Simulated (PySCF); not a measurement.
PySCF input (TPSSh/def2-TZVPD) for a single point on triplet GaCl, an excited state (the ground state is a singlet):

```python
from pyscf import gto, scf, dft

mol = gto.M(
    atom='''
    Ga   -0.00000000   -0.00000000   -0.77799776
    Cl    0.00000000    0.00000000    1.41870179
    ''',
    basis='def2-tzvpd',
    charge=0,
    spin=2,
    symmetry='C2v',
    verbose=4,
)

mf = dft.UKS(mol, xc='tpssh').density_fit(auxbasis='def2-universal-jkfit')
mf.grids.level = 3
mf.conv_tol = 1e-9
mf.max_cycle = 100
mf.max_memory = 1500
mf.kernel()
if not mf.converged:
    mf = mf.newton()
    mf.kernel(mf.make_rdm1())
mf.analyze()
```

Part of the output, from the last SCF cycle to the first beta orbital energies:

```
Extra cycle  E= -2384.99893324938  delta_E= -2.73e-12  |g|= 2.44e-06  |ddm|= 4.94e-06
converged SCF energy = -2384.99893324938  <S^2> = 2.0036018  2S+1 = 3.0024002
**** SCF Summaries ****
Total Energy =                       -2384.998933249379206
Nuclear Repulsion Energy =             126.952450167725488
One-electron Energy =                -3571.411611720359360
Two-electron Energy =                 1059.460228303254553
Two-electron Coulomb Energy =         1162.738652982831582
DFT Exchange-Correlation Energy =     -103.278424679576986
HOMO-LUMO gap [eV] =                    -2.128404134877990
Wave-function symmetry = B1
alpha occupancy for each irrep:     A1   A2   B1   B2
                                    13    1    6    5
beta  occupancy for each irrep:     A1   A2   B1   B2
                                    12    1    5    5
**** MO energy ****
alpha MO #1 (A1 #1), energy= -372.337769458694 occ= 1
alpha MO #2 (A1 #2), energy= -101.384831720906 occ= 1
alpha MO #3 (A1 #3), energy= -45.7713487785662 occ= 1
alpha MO #4 (B2 #1), energy= -40.4963647232158 occ= 1
alpha MO #5 (A1 #4), energy= -40.4944789756696 occ= 1
alpha MO #6 (B1 #1), energy= -40.4936257444106 occ= 1
alpha MO #7 (A1 #5), energy= -9.38539222620707 occ= 1
alpha MO #8 (A1 #6), energy= -7.13425339721823 occ= 1
alpha MO #9 (B2 #2), energy= -7.12500276479712 occ= 1
alpha MO #10 (B1 #2), energy= -7.12424763335178 occ= 1
alpha MO #11 (A1 #7), energy= -5.47740498766381 occ= 1
alpha MO #12 (B2 #3), energy= -3.76050103941669 occ= 1
alpha MO #13 (A1 #8), energy= -3.75481058246108 occ= 1
alpha MO #14 (B1 #3), energy= -3.7507875061438 occ= 1
alpha MO #15 (A1 #9), energy= -0.839216653365255 occ= 1
alpha MO #16 (B2 #4), energy= -0.824881793428865 occ= 1
alpha MO #17 (A2 #1), energy= -0.820951871225474 occ= 1
alpha MO #18 (A1 #10), energy= -0.82019137378647 occ= 1
alpha MO #19 (B1 #4), energy= -0.81707773533115 occ= 1
alpha MO #20 (A1 #11), energy= -0.785576478480269 occ= 1
alpha MO #21 (A1 #12), energy= -0.436567057133423 occ= 1
alpha MO #22 (B2 #5), energy= -0.326601100988565 occ= 1
alpha MO #23 (B1 #5), energy= -0.326193450632594 occ= 1
alpha MO #24 (A1 #13), energy= -0.307969101867293 occ= 1
alpha MO #25 (B1 #6), energy= -0.138759198726087 occ= 1
alpha MO #26 (B2 #6), energy= -0.101447742061364 occ= 0
alpha MO #27 (A1 #14), energy= -0.0191287627872052 occ= 0
alpha MO #28 (A1 #15), energy= 0.00426198983971456 occ= 0
alpha MO #29 (A1 #16), energy= 0.0485040015268006 occ= 0
alpha MO #30 (B1 #7), energy= 0.0518408101856078 occ= 0
alpha MO #31 (B2 #7), energy= 0.0522213232982036 occ= 0
alpha MO #32 (A2 #2), energy= 0.0575504937391993 occ= 0
alpha MO #33 (A1 #17), energy= 0.0600127868840249 occ= 0
alpha MO #34 (B1 #8), energy= 0.0788720885206367 occ= 0
alpha MO #35 (B2 #8), energy= 0.0812990115597234 occ= 0
alpha MO #36 (A1 #18), energy= 0.094359324894711 occ= 0
alpha MO #37 (A1 #19), energy= 0.145459647218974 occ= 0
alpha MO #38 (A2 #3), energy= 0.195808898808669 occ= 0
alpha MO #39 (A1 #20), energy= 0.196568717280918 occ= 0
alpha MO #40 (B1 #9), energy= 0.204237454278207 occ= 0
alpha MO #41 (B2 #9), energy= 0.206681064846551 occ= 0
alpha MO #42 (A1 #21), energy= 0.208102393125309 occ= 0
alpha MO #43 (A2 #4), energy= 0.251664928473498 occ= 0
alpha MO #44 (A1 #22), energy= 0.254643182505993 occ= 0
alpha MO #45 (B1 #10), energy= 0.261884852526897 occ= 0
alpha MO #46 (B2 #10), energy= 0.264119026521513 occ= 0
alpha MO #47 (A1 #23), energy= 0.271780153213077 occ= 0
alpha MO #48 (B1 #11), energy= 0.325698022579729 occ= 0
alpha MO #49 (B2 #11), energy= 0.33058864961634 occ= 0
alpha MO #50 (A1 #24), energy= 0.387517435006818 occ= 0
alpha MO #51 (A1 #25), energy= 0.408493170903399 occ= 0
alpha MO #52 (B2 #12), energy= 0.512428380291684 occ= 0
alpha MO #53 (B1 #12), energy= 0.51405264936426 occ= 0
alpha MO #54 (A1 #26), energy= 0.550175862879676 occ= 0
alpha MO #55 (B2 #13), energy= 0.581586044393481 occ= 0
alpha MO #56 (B1 #13), energy= 0.584024646951699 occ= 0
alpha MO #57 (A2 #5), energy= 0.585248562207558 occ= 0
alpha MO #58 (A1 #27), energy= 0.585334422512624 occ= 0
alpha MO #59 (A1 #28), energy= 0.754991527996793 occ= 0
alpha MO #60 (A2 #6), energy= 0.854082110653029 occ= 0
alpha MO #61 (A1 #29), energy= 0.856938130495454 occ= 0
alpha MO #62 (B1 #14), energy= 0.875805728526584 occ= 0
alpha MO #63 (B2 #14), energy= 0.876977110621234 occ= 0
alpha MO #64 (B1 #15), energy= 0.878977570534915 occ= 0
alpha MO #65 (B2 #15), energy= 0.879191365340538 occ= 0
alpha MO #66 (A2 #7), energy= 0.896675225213679 occ= 0
alpha MO #67 (A1 #30), energy= 0.900683942095081 occ= 0
alpha MO #68 (A1 #31), energy= 0.912043408232449 occ= 0
alpha MO #69 (A1 #32), energy= 1.04992273884845 occ= 0
alpha MO #70 (B2 #16), energy= 1.07125109837906 occ= 0
alpha MO #71 (B1 #16), energy= 1.07474710439107 occ= 0
alpha MO #72 (A1 #33), energy= 1.21659342239557 occ= 0
alpha MO #73 (A2 #8), energy= 1.90747664107775 occ= 0
alpha MO #74 (A1 #34), energy= 1.90749368962097 occ= 0
alpha MO #75 (B2 #17), energy= 1.9475951372113 occ= 0
alpha MO #76 (B1 #17), energy= 1.94940494753187 occ= 0
alpha MO #77 (A1 #35), energy= 1.96005360478705 occ= 0
alpha MO #78 (B1 #18), energy= 2.08454144226437 occ= 0
alpha MO #79 (B2 #18), energy= 2.08454418798087 occ= 0
alpha MO #80 (A2 #9), energy= 2.1026422240326 occ= 0
alpha MO #81 (A1 #36), energy= 2.10285498696491 occ= 0
alpha MO #82 (A1 #37), energy= 2.18549344897575 occ= 0
alpha MO #83 (B2 #19), energy= 2.22031553056818 occ= 0
alpha MO #84 (B1 #19), energy= 2.22751991158924 occ= 0
alpha MO #85 (A2 #10), energy= 2.3021939948245 occ= 0
alpha MO #86 (A1 #38), energy= 2.30632228483244 occ= 0
alpha MO #87 (B2 #20), energy= 2.3077662517267 occ= 0
alpha MO #88 (B1 #20), energy= 2.31174397476342 occ= 0
alpha MO #89 (B2 #21), energy= 2.45368728390183 occ= 0
alpha MO #90 (B1 #21), energy= 2.46152477150026 occ= 0
alpha MO #91 (A1 #39), energy= 2.50447153669229 occ= 0
alpha MO #92 (A1 #40), energy= 2.71622463591746 occ= 0
alpha MO #93 (B2 #22), energy= 3.16081954803102 occ= 0
alpha MO #94 (B1 #22), energy= 3.1714911513503 occ= 0
alpha MO #95 (A1 #41), energy= 3.60527992332613 occ= 0
alpha MO #96 (A1 #42), energy= 4.72255861861041 occ= 0
alpha MO #97 (B2 #23), energy= 10.7489248112844 occ= 0
alpha MO #98 (B1 #23), energy= 10.7506279117621 occ= 0
alpha MO #99 (A1 #43), energy= 11.0823453796812 occ= 0
alpha MO #100 (A1 #44), energy= 24.8110640024648 occ= 0
beta  MO #1 (A1 #1), energy= -372.335549297381 occ= 1
beta  MO #2 (A1 #2), energy= -101.382359128689 occ= 1
```
